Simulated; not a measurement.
Coupled-cluster diagnostics for Sn(eta1-allyl)H3 (C3H8Sn).

Geometry of the singlet (r2SCAN-D4/def2-SVP):

```xyz
12

C    -0.1727   -0.8619    0.1572
C     0.0924    0.1931    1.1702
C    -0.8145    1.0496    1.6647
Sn    0.6164   -0.2758   -1.7959
H     0.3206   -1.8148    0.4113
H    -1.2509   -1.0507    0.0280
H     1.1341    0.2800    1.5127
H    -1.8662    1.0098    1.3575
H    -0.5351    1.8153    2.3938
H     2.2696    0.1494   -1.6297
H    -0.2659    1.0805   -2.3594
H     0.4723   -1.5745   -2.9105
```

In the def2 sets Sn takes a core potential; there is no spin–orbit coupling. Correlated methods freeze 7 core orbitals; core or outer-core shells of Sn are correlated, in sets that lack core-valence functions. Another isomer (singlet) lies 0.06 eV lower at PBE0-D4/def2-TZVP; other spin states weren't run for this one.

(1) Estimate the CCSD(T) correlation energy, the shares of MP2 and (T), T1 and the reference's ⟨S²⟩ for: charge 0, singlet, own geometry in def2-SVP; and the rough time on 2 threads of AMD EPYC 9R14 on a shared host.

Answers

(1) 
```tsv
state	basis	correlation (eV)	MP2 share (%)	(T) share (%)	T1	⟨S²⟩ (pure)	wall time
charge 0, singlet, own geometry	def2-SVP	-16.686	87.3	3.3	0.010	0.00 (0.00)	9 s
```
Customary marks for T1 are 0.02 (closed shells), 0.045 (open shells) and about 0.05 (3d metals). T1 stays under 0.02 throughout.
